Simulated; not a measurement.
Computed with an electronic-structure code on PBE0-D4/def2-TZVP structures; ΔE is electronic, products minus reactants. CBS: MP2 limit from def2 TZ/QZ plus the TZ coupled-cluster correction, frozen cores. This one scheme is used for every species. Functionals use def2-TZVPP. B3LYP here is the variant with VWN-RPA as its local correlation; programs differ in this. def2 core potentials past Kr. For Te outer-core shells are correlated without core-valence functions, which leaves a few kJ/mol of doubt a bond. Each species was taken in one conformer, which may not be the lowest.

`[CH3][AlH][SH]` + `[SiH3][TeH]` → `[CH3][AlH][Te][SiH3]` + H₂S  (ligand exchange at the Al–S bond)

`[CH3][AlH][SH]`:

Z-matrix (Å, degrees):
```
C
Al 1 1.943
H 1 1.092 2 112.5
H 1 1.095 2 110.7 3 120.9
H 1 1.095 2 110.8 3 -121.0
S 2 2.188 1 118.2 3 -0.6
H 2 1.585 1 124.4 3 179.4
H 6 1.344 2 93.8 1 -180.0
```

`[SiH3][TeH]`:

Z-matrix (Å, degrees):
```
Si
Te 1 2.494
H 1 1.484 2 111.4
H 1 1.484 2 111.4 3 122.4
H 1 1.484 2 104.9 3 -118.8
H 2 1.658 1 91.7 3 -60.9
```

`[CH3][AlH][Te][SiH3]`:

Z-matrix (Å, degrees):
```
C
Al 1 1.948
H 1 1.095 2 109.8
H 1 1.095 2 109.9 3 117.0
H 1 1.091 2 114.3 3 -121.3
Te 2 2.532 1 122.7 3 117.6
H 2 1.585 1 122.5 3 -62.3
Si 6 2.494 2 93.5 1 0.2
H 8 1.484 6 107.1 2 179.7
H 8 1.485 6 111.2 2 60.4
H 8 1.485 6 111.2 2 -61.0
```

H₂S:

Cartesian coordinates in Å:
```
S -0.013 0.039 -0.618
H -0.309 -0.933 0.258
H 0.322 0.893 0.361
```

```
             level  ΔE (kcal/mol)  difference from CCSD(T)/CBS
            PBE-D4           -2.0                          0.7
         r2SCAN-D4           -1.4                          1.3
           PBE0-D4           -2.5                          0.2
          B3LYP-D4           -1.4                          1.3
           ωB97X-V           -1.2                          1.5
           ωB97M-V           -1.4                          1.3
            B2PLYP           -0.9                          1.8
               PBE           -0.9                          1.8
            r2SCAN           -1.0                          1.7
              PBE0           -1.4                          1.3
             B3LYP            0.4                          3.1
     HF/def2-TZVPP           -0.4                          2.3
    MP2/def2-TZVPP           -3.6                         -0.9
SCS-MP2/def2-TZVPP           -2.6                          0.1
   CCSD/def2-TZVPP           -1.7                          1.0
CCSD(T)/def2-TZVPP           -2.1                          0.6
     HF/def2-QZVPP           -0.3                          2.4
    MP2/def2-QZVPP           -3.9                         -1.2
SCS-MP2/def2-QZVPP           -2.7                          0.0
      HF/CBS(def2)           -0.3                          2.4
     MP2/CBS(def2)           -4.1                         -1.4
    CCSD/CBS(def2)           -2.3                          0.4
       CCSD(T)/CBS           -2.7                            0
```

Largest T1 diagnostic among the species: 0.011.

In def2-TZVPP, CCSD(T) changes the Hartree–Fock value by −1.7 kcal/mol (the triples alone add −0.4 kcal/mol) and MP2 changes it by −3.2 kcal/mol. The D4 term adds −1.8 kcal/mol with B3LYP and −1.1 kcal/mol with PBE0; it sums over pairs of atoms, weighted by their polarisabilities, and B3LYP, whose exchange is more repulsive, gets the larger term.

CCSD(T)/CBS has its own doubt, a few kJ/mol and more with outer-core shells, so smaller differences from it don't rank the levels.

Wall-clock times of runs on species here (3 to 11 atoms): PBE0-D4/def2-TZVPP single point (4 runs), 0.25 to 5.5 s each on 2 to 4 threads; r2SCAN-D4/def2-TZVPP single point (4 runs), 0.45 to 6.5 s each on 2 to 4 threads; B97M-V/def2-TZVPP single point (3 runs), 0.55 to 7.5 s each on 2 threads; CCSD(T)/def2-QZVPP single point (2 runs), 8 to 23 s each on 2 threads, plus one NVIDIA H100 GPU for one of the runs; MP2/def2-QZVPP single point (2 runs), 9 to 40 s each on 2 to 4 threads; PBE0-D4/def2-TZVP vibrational analysis (3 runs), 2.9 s to 2.4 min each on 2 threads. The processor was Arm Neoverse V1 (where recorded). Some hosts and some GPUs were shared, and the program was a development build.
